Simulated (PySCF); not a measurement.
AsGa (SMILES [Ga]=[As]), triplet, geometry from GFN2-xTB (such geometries of metal compounds can be far from the true shape), atoms displaced at random by about 0.08 Å a coordinate.

PySCF was given this input:
```python
from pyscf import gto, scf, dft

mol = gto.Mole()
mol.atom = '''
    Ga    0.16307782   -0.15020716   -1.34926760
    As    0.10685121    0.11561361    0.96925717
'''
mol.basis = 'sto-3g'
mol.spin = 2
mol.verbose = 4
mol.build()

mf = dft.UKS(mol)
mf.xc = 'pbe0'
mf.kernel()
g = mf.nuc_grad_method()
grad = g.kernel()
```

What does this run give for the dipole moment, HOMO energy, Mulliken (on the basis functions themselves) charges in atom order?


The dipole moment is 1.20 D, the HOMO energy is -3.90 eV and the Mulliken (on the basis functions themselves) charges in atom order is Ga1 -0.12, As2 0.12.

These values belong to the state on which the SCF converged, which isn't shown to be the lowest.
